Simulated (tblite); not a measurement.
C₆H₁₀FNSi.
Atom-mapped SMILES: `[CH3:1][C:2]#[C:3][C@@H:4]1[CH2:5][Si@H:6]([CH2:7][F:8])[NH:9]1` (hydrogens: H10, H11, H12 on C1; H13 on C4; H14, H15 on C5; H16 on Si6; H17, H18 on C7; H19 on N9)

Computed geometry: GFN2-xTB, gas phase.

Q: Give the optimised bond lengths and angles.

A: 
```json
{"bond": "C1–C2", "length (Å)": "1.447", "order": "single"}
{"bond": "C2≡C3", "length (Å)": "1.199", "order": "triple"}
{"bond": "C3–C4", "length (Å)": "1.447", "order": "single"}
{"bond": "C4–C5", "length (Å)": "1.542", "order": "single"}
{"bond": "C5–Si6", "length (Å)": "1.910", "order": "single"}
{"bond": "Si6–C7", "length (Å)": "1.913", "order": "single"}
{"bond": "C7–F8", "length (Å)": "1.381", "order": "single"}
{"bond": "Si6–N9", "length (Å)": "1.716", "order": "single"}
{"bond": "C4–N9", "length (Å)": "1.466", "order": "single"}
{"bond": "C1–H10, C1–H11, C1–H12", "length (Å)": "1.090", "order": "single"}
{"bond": "C4–H13", "length (Å)": "1.098", "order": "single"}
{"bond": "C5–H14", "length (Å)": "1.084", "order": "single"}
{"bond": "C5–H15", "length (Å)": "1.086", "order": "single"}
{"bond": "Si6–H16", "length (Å)": "1.468", "order": "single"}
{"bond": "C7–H17", "length (Å)": "1.092", "order": "single"}
{"bond": "C7–H18", "length (Å)": "1.092", "order": "single"}
{"bond": "N9–H19", "length (Å)": "1.007", "order": "single"}
```

Bonds in one row agree within 0.01 Å and their mean is given. Orders are formal, as drawn. A selection of angles:
```json
{"angle": "C1–C2–C3", "degrees": "179.0"}
{"angle": "C2–C3–C4", "degrees": "177.7"}
{"angle": "C3–C4–C5", "degrees": "114.6"}
{"angle": "C3–C4–N9", "degrees": "112.7"}
{"angle": "C5–C4–N9", "degrees": "96.5"}
{"angle": "C4–C5–Si6", "degrees": "87.7"}
{"angle": "C5–Si6–C7", "degrees": "121.5"}
{"angle": "C5–Si6–N9", "degrees": "76.3"}
{"angle": "C7–Si6–N9", "degrees": "112.6"}
{"angle": "Si6–C7–F8", "degrees": "109.7"}
{"angle": "C4–N9–Si6", "degrees": "97.9"}
{"angle": "H19–N9–Si6", "degrees": "137.5"}
{"angle": "H19–N9–C4", "degrees": "120.2"}
```

Torsions: C3–C4–C5–Si6 -129° (anticlinal); C4–C5–Si6–C7 117° (anticlinal); C5–Si6–C7–F8 112° (anticlinal); C5–Si6–N9–C4 -9° (synperiplanar); C3–C4–N9–Si6 131° (anticlinal).

The 4-membered ring C4–C5–Si6–N9 has internal angles of 76.3° to 97.9° (sum 358°, against 360° for a flat polygon); it is slightly puckered (a soft mode that the optimisation may not have finished), 0.07 Å rms from its mean plane, widest ring torsion 11°. The C–C distances run from 1.199 Å (C2≡C3, drawn triple) to 1.542 Å (C4–C5, drawn single), a spread of 0.343 Å. Si6 (SiH silicon) has angles from 76.3° to 121.5°. N9 (silicon-bound nitrogen) has angles 137.5°, 120.2° and 97.9°, sum 355.6°, 0.15 Å off the plane of its three neighbours.

Point group: C1 (no symmetry element, even within 0.4 Å). GFN2-xTB frequencies show an imaginary mode (35i cm⁻¹), so the point is no minimum at that level. 3 starts were optimised and ended at 0.00, 1.33 and 1.34 kcal/mol (GFN2-xTB); the lowest of these is shown.

The run took 2.6 s wall, 2.3 s CPU on one thread, Intel Xeon at 2.50 GHz (x86_64), no GPU, shared host. These figures are those of the optimisation.
